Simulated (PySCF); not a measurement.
# Ionisation energy of Hs⁷⁰⁺ by level of theory

Hs⁷⁰⁺ [Kr] 4d2 (3F) → Hs⁷¹⁺ [Kr] 4d1 (2D), as a difference of total energies. Computed with PySCF 2.14 in an uncontracted even-tempered set (17 s from 13 bohr⁻², ratio 2.5; 14 p from 17 bohr⁻², ratio 2.5; 8 d from 17 bohr⁻², ratio 2.5; 4 f from 67 bohr⁻², ratio 2.7; 3 g from 100 bohr⁻², ratio 2.7), with scalar relativity by spin-free X2C-1e. Correlated levels: outer shells: [Ar] 3d10 frozen; virtual orbitals above 40 to 60 times the deepest correlated orbital energy dropped. The calculations carry no spin-orbit coupling.

```tsv
method	ionisation energy (eV)
UHF	5143.1
MP2 (outer shells)	5142.8
SCS-MP2 (outer shells)	5142.8
CCSD (outer shells)	5142.8
CCSD(T) (outer shells)	5142.8
```

Spin-orbit coupling is strong in these open shells (close to jj coupling). The scalar numbers leave it out and a first-order estimate fails, so it can dominate the gap to the real levels.

Breit and QED terms and the two-electron picture change are absent.

For comparison: 5220 ± 60 eV (theoretical estimate listed by NIST; NIST Atomic Spectra Database, ionization energies).
